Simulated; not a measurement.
Input (B3LYP-D3(BJ)/def2-TZVP):

Input:
```yaml
crystal:
  periodic: [false, false, false]
  atoms:
    - {symbol: Si, position_ang: [-1.47527381, -0.23178635, -0.00486601]}
    - {symbol: Si, position_ang: [0.67038238, -0.46945393, 0.01681821]}
    - {symbol: H, position_ang: [-1.42093785, 1.30043790, -0.00662508]}
    - {symbol: H, position_ang: [2.15759321, -0.56366595, 0.03184343]}
basis:
  gaussian:
    orbitals: def2-TZVP
hamiltonian:
  xc: b3lyp
  dispersion: d3bj
relax: {f_tol: 0.002, max_steps: 150}
```

End of the output:

```
these checks for a lower state are left out or cut short: starts, cluster_reference, orbital_swaps, neighbouring_geometries, increment
integrals: 0.02 GiB planned
610 factors; their error is unknown
mean field: 0.20 GiB planned
mean field -15786.27438574 eV, -580.1348833547 hartree, gradient 1.0e-5 eV, S^2 0.000000; 0 other end points of the search recorded, 0 dependent functions left out
the calculation of the forces begins
reference -15786.27458570 eV, -580.1348907033 hartree; 15, 15 occupied and 71, 71 virtual orbitals, 610 factors
relax step   8: F+E_penalty+E_count = -15786.44004479 eV  Δ(F+E_penalty+E_count) = -5.606e-2 eV  max|allowed force component| = 4.465e-1 eV/Å  Δτ_max = 0.1960 Å  (29 SCF iters, accepted)
these checks for a lower state are left out or cut short: starts, cluster_reference, orbital_swaps, neighbouring_geometries, increment
integrals: 0.02 GiB planned
610 factors; their error is unknown
mean field: 0.20 GiB planned
mean field evaluation 64: about -15786.2886 eV, gradient 8.5e-2 eV
mean field -15786.28865612 eV, -580.1354077817 hartree, gradient 8.3e-5 eV, S^2 0.000000; 0 other end points of the search recorded, 0 dependent functions left out
the calculation of the forces begins
reference -15786.28885610 eV, -580.1354151306 hartree; 15, 15 occupied and 71, 71 virtual orbitals, 610 factors
relax step   9: F+E_penalty+E_count = -15786.45379621 eV  Δ(F+E_penalty+E_count) = -1.375e-2 eV  max|allowed force component| = 1.199e-1 eV/Å  Δτ_max = 0.0475 Å  (26 SCF iters, accepted)
these checks for a lower state are left out or cut short: starts, cluster_reference, orbital_swaps, neighbouring_geometries, increment
integrals: 0.02 GiB planned
610 factors; their error is unknown
mean field: 0.20 GiB planned
mean field -15786.29042842 eV, -580.1354729124 hartree, gradient 6.3e-5 eV, S^2 0.000000; 0 other end points of the search recorded, 0 dependent functions left out
the calculation of the forces begins
reference -15786.29062841 eV, -580.1354802618 hartree; 15, 15 occupied and 71, 71 virtual orbitals, 610 factors
relax step  10: F+E_penalty+E_count = -15786.45546498 eV  Δ(F+E_penalty+E_count) = -1.669e-3 eV  max|allowed force component| = 1.715e-2 eV/Å  Δτ_max = 0.0157 Å  (26 SCF iters, accepted)
these checks for a lower state are left out or cut short: starts, cluster_reference, orbital_swaps, neighbouring_geometries, increment
integrals: 0.02 GiB planned
610 factors; their error is unknown
mean field: 0.20 GiB planned
mean field -15786.29042978 eV, -580.1354729623 hartree, gradient 8.8e-5 eV, S^2 0.000000; 0 other end points of the search recorded, 0 dependent functions left out
the calculation of the forces begins
reference -15786.29062977 eV, -580.1354803121 hartree; 15, 15 occupied and 71, 71 virtual orbitals, 610 factors
relax step  11: F+E_penalty+E_count = -15786.45548200 eV  Δ(F+E_penalty+E_count) = -1.703e-5 eV  max|allowed force component| = 7.614e-4 eV/Å  Δτ_max = 0.0014 Å  (19 SCF iters, accepted)
integrals: 0.02 GiB planned
610 factors; their error is unknown
mean field: 0.20 GiB planned
mean field -15786.29042978 eV, -580.1354729623 hartree, gradient 8.8e-5 eV, S^2 0.000000; 1 other end points of the search recorded, 0 dependent functions left out
the calculation of the forces begins
reference -15786.29062977 eV, -580.1354803121 hartree; 15, 15 occupied and 71, 71 virtual orbitals, 610 factors
Total energy: -15786.45568200 eV, -580.1415458695 hartree
Atom 0 at    -1.737295    -0.292991    -0.007405 Å, force    -0.000469     0.000118    -0.000009 eV/Å
Atom 1 at     0.365423    -0.478828     0.013770 Å, force     0.000761    -0.000004     0.000015 eV/Å
Atom 2 at    -0.501418     0.906162     0.003166 Å, force    -0.000256     0.000020    -0.000001 eV/Å
Atom 3 at     1.805054    -0.098811     0.027640 Å, force    -0.000036    -0.000133    -0.000005 eV/Å
Dipole moment:     0.167905    -0.036196     0.001738 e Å
```
